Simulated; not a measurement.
The gradient vanishes at this geometry of [W(O)2Cl2]+.

```xyz
5

W      0.3552    -0.0656     0.1181
O      1.6510    -0.6522    -0.9164
O      0.9128     0.1789     1.7686
Cl    -1.1288     1.5247    -0.7827
Cl    -1.7901    -0.9859    -0.1874
```
Charge +1, spin multiplicity 4.

Q: A frequency calculation with PBE/def2-TZVP with def2 ECPs, unrestricted follows. What does it show?

A: Minimum. Vibrational wavenumbers (cm⁻¹): 108, 109, 122, 167, 198, 335 (the lowest ones). At this level the state lies 73.5 kcal/mol above the end found at multiplicity 2. At this point <S²> = 3.76. Spin–orbit coupling is left out, which matters for heavy atoms.
